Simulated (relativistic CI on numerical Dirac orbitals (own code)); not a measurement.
Ds50+: computed level list

Method of calculation: Dirac-Coulomb-Breit CI, orbitals from a KLI potential per configuration, QED by a radiative potential, unscaled Slater integrals (own radial code, finite nucleus).

Configurations in the expansion (outside the closed core [Ar] 3d10 4s2): 4p6 4d10 4f14, 4p6 4d10 4f13 5s, 4p6 4d10 4f12 5s2, 4p6 4d10 4f13 5p, 4p6 4d10 4f12 5s 5p, 4p6 4d9 4f14 5s, 4p6 4d10 4f13 5d, 4p6 4d9 4f13 5s2, 4p6 4d10 4f12 5s 5d, 4p6 4d10 4f12 5p2, 4p6 4d10 4f13 5f, 4p6 4d9 4f13 5s 5p, 4p6 4d9 4f14 5p, 4p6 4d10 4f12 5p 5d, 4p6 4d10 4f13 6s, 4p6 4d10 4f13 5g, 4p6 4d8 4f14 5s2, 4p6 4d9 4f13 5s 5d, 4p6 4d9 4f13 5p2, 4p6 4d10 4f12 5d2, 4p5 4d10 4f13 5s2, 4p6 4d10 4f13 6p, 4p6 4d9 4f14 5d, 4p5 4d10 4f14 5s, 4p6 4d8 4f14 5s 5p, 4p6 4d9 4f13 5p 5d, 4p6 4d10 4f13 6d, 4p5 4d10 4f13 5s 5p, 4p6 4d9 4f14 5f, 4p6 4d10 4f13 6f, 4p6 4d8 4f14 5s 5d, 4p6 4d8 4f14 5p2, 4p6 4d9 4f13 5d2, 4p6 4d10 4f13 7s, 4p5 4d10 4f14 5p, 4p6 4d9 4f14 6s. Levels of other configurations are missing.

```csv
No.,Configuration,Term,J,E (eV),%,Next component (%),jj configuration (%)
1,4p6 4d10 4f14,1S,0,0.000,100,,closed (100)
2,4p6 4d10 4f13 5s,3F°,4,383.716,100,,4f7/2^7 5s (100)
3,4p6 4d10 4f13 5s,1F°,3,384.947,54,46 3F°,4f7/2^7 5s (100)
4,4p6 4d10 4f13 5s,3F°,2,417.849,100,,4f5/2^5 4f7/2^8 5s (100)
5,4p6 4d10 4f13 5s,3F°,3,418.863,54,46 1F°,4f5/2^5 4f7/2^8 5s (100)
6,4p6 4d10 4f13 5p,3D,3,493.309,56,29 3F,4f7/2^7 5p1/2 (100)
7,4p6 4d10 4f13 5p,3G,4,494.178,42,33 1G,4f7/2^7 5p1/2 (100)
8,4p6 4d10 4f13 5p,3G,3,527.573,74,18 1F,4f5/2^5 4f7/2^8 5p1/2 (100)
9,4p6 4d10 4f13 5p,3F,2,529.437,43,33 1D,4f5/2^5 4f7/2^8 5p1/2 (100)
10,4p6 4d10 4f13 5p,3G,5,744.562,100,,4f7/2^7 5p3/2 (100)
11,4p6 4d10 4f13 5p,1D,2,744.691,54,43 3D,4f7/2^7 5p3/2 (99)
12,4p6 4d10 4f13 5p,1F,3,746.754,43,40 3D,4f7/2^7 5p3/2 (100)
13,4p6 4d10 4f13 5p,3F,4,749.047,72,24 1G,4f7/2^7 5p3/2 (100)
14,4p6 4d10 4f13 5p,3D,1,776.476,100,,4f5/2^5 4f7/2^8 5p3/2 (100)
15,4p6 4d10 4f12 5s2,3H,6,779.504,92,8 1I,4f7/2^6 (98)
16,4p6 4d10 4f13 5p,3G,4,779.685,54,42 1G,4f5/2^5 4f7/2^8 5p3/2 (100)
17,4p6 4d10 4f13 5p,3F,2,781.031,54,34 3D,4f5/2^5 4f7/2^8 5p3/2 (99)
18,4p6 4d10 4f12 5s2,3F,4,781.485,60,36 1G,4f7/2^6 (100)
19,4p6 4d10 4f13 5p,3F,3,782.832,49,25 1F,4f5/2^5 4f7/2^8 5p3/2 (100)
20,4p6 4d10 4f12 5s2,1D,2,789.487,52,29 3P,4f7/2^6 (99)
21,4p6 4d10 4f12 5s2,3P,0,802.563,56,44 1S,4f7/2^6 (98)
22,4p6 4d10 4f12 5s2,3H,5,812.700,100,,4f5/2^5 4f7/2^7 (100)
23,4p6 4d10 4f12 5s2,1G,4,815.315,38,36 3F,4f5/2^5 4f7/2^7 (99)
24,4p6 4d10 4f12 5s2,3F,3,816.038,100,,4f5/2^5 4f7/2^7 (100)
25,4p6 4d10 4f12 5s2,3P,2,823.078,57,38 3F,4f5/2^5 4f7/2^7 (97)
26,4p6 4d10 4f12 5s2,1I,6,824.596,92,8 3H,4f5/2^5 4f7/2^7 (98)
27,4p6 4d10 4f12 5s2,3P,1,827.861,99,,4f5/2^5 4f7/2^7 (99)
28,4p6 4d10 4f12 5s2,3H,4,848.206,71,25 1G,4f5/2^4 4f7/2^8 (99)
29,4p6 4d10 4f12 5s2,3F,2,854.981,43,43 1D,4f5/2^4 4f7/2^8 (98)
30,4p6 4d10 4f12 5s2,1S,0,871.568,56,44 3P,4f5/2^4 4f7/2^8 (98)
31,4p6 4d10 4f12 5s 5p,5G°,6,876.832,37,20 5H°,4f7/2^6 5s 5p1/2 (99)
32,4p6 4d10 4f12 5s 5p,3G°,4,879.016,22,19 3F°,4f7/2^6 5s 5p1/2 (100)
33,4p6 4d10 4f12 5s 5p,3I°,7,884.463,46,27 5H°,4f7/2^6 5s 5p1/2 (98)
34,4p6 4d10 4f12 5s 5p,3H°,6,885.130,27,24 3I°,4f7/2^6 5s 5p1/2 (98)
35,4p6 4d10 4f12 5s 5p,3G°,5,885.325,41,22 3H°,4f7/2^6 5s 5p1/2 (98)
36,4p6 4d10 4f12 5s 5p,3G°,5,886.583,39,16 5F°,4f7/2^6 5s 5p1/2 (100)
37,4p6 4d10 4f12 5s 5p,3F°,4,887.007,26,21 1G°,4f7/2^6 5s 5p1/2 (99)
38,4p6 4d10 4f12 5s 5p,3F°,3,887.051,24,24 3D°,4f7/2^6 5s 5p1/2 (99)
39,4p6 4d10 4f12 5s 5p,3D°,2,887.159,27,26 3F°,4f7/2^6 5s 5p1/2 (99)
40,4p6 4d10 4f12 5s 5p,3D°,1,894.693,40,20 3P°,4f7/2^6 5s 5p1/2 (98)
41,4p6 4d9 4f14 5s,3D,3,894.725,100,,4d5/2^5 5s (100)
42,4p6 4d10 4f12 5s 5p,3D°,3,894.790,27,27 3F°,4f7/2^6 5s 5p1/2 (99)
43,4p6 4d10 4f12 5s 5p,3F°,2,894.902,25,22 1D°,4f7/2^6 5s 5p1/2 (98)
44,4p6 4d9 4f14 5s,1D,2,896.921,58,41 3D,4d5/2^5 5s (99)
45,4p6 4d10 4f12 5s 5p,3P°,0,900.257,62,33 5D°,4f7/2^6 5s 5p1/2 (98)
```

Energies count from the lowest computed level; ° marks odd parity. Filled j subshells are mostly left out of the jj labels.

The mean weight of the leading LS term, summed over parents, in these 45 levels is 59 %, and that of the leading jj configuration (from the same eigenvectors) 99 %, so jj coupling describes them better and the LS labels are nominal.

At this charge energies of transitions that change n are usually good to better than 1 %, and those within a shell (Δn = 0) to a few per cent.

LS names give the leading component of a level, which can be under half, so a name can repeat, a term be missing and a line seem to break the LS rules.

Time and hardware: the calculation behind this took 6.9 s on one thread (processor not recorded).
